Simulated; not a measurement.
# Worked example: SF2 + C2H7Si → SF + C2H7FSi

Species: SF2 (sulfur difluoride) `FSF`, singlet; C2H7Si `CC[SiH2]`, doublet; SF (Monosulfur monofluoride), doublet; C2H7FSi `CC[SiH2]F`, singlet. A radical takes F: the energy is the difference in strength between the S–F bond broken and the Si–F bond made.

Shapes, held fixed at every level: PBE0-D4/def2-TZVP. Flexible molecules stand in one conformer, not always the lowest. Programs: an electronic-structure code. The zero-point and thermal change to 298 K, harmonic and unscaled (PBE0-D4/def2-TZVP), is +5.4 kJ/mol.

At MP2/def2-TZVPP; 1 Eh = 2625.50 kJ/mol:

| species | energy (Eh) |
| --- | --- |
| SF2 | -597.119940 |
| C2H7Si | -369.208646 |
| SF | -497.361266 |
| C2H7FSi | -469.073969 |

Problem. Work out ΔH(298 K) of the reaction at this level.

Solution. 
1. Products less reactants: (-497.361266) + (-469.073969) − [(-597.119940) + (-369.208646)] = -0.106649 Eh = -280.0 kJ/mol.
2. With the thermal change: -280.0 + (+5.4) = -274.6 kJ/mol.

Other levels give -315.8 (HF/def2-SVP) to -232.0 kJ/mol (PBE-D4/def2-TZVPP). No measured value is set beside it here. Open shells run unrestricted unless RO is named.

Time and hardware: 22 timed runs behind this (inputs of 2 to 11 atoms) needed 0.3 s to 1.7 min of wall time each (median 4.4 s), on 2 to 4 threads of AMD EPYC 7R13 or Intel Xeon Platinum 8375C (where recorded), plus one NVIDIA H100 GPU for 2 of the runs. Some hosts and some GPUs were shared with other jobs. The program was a development build.
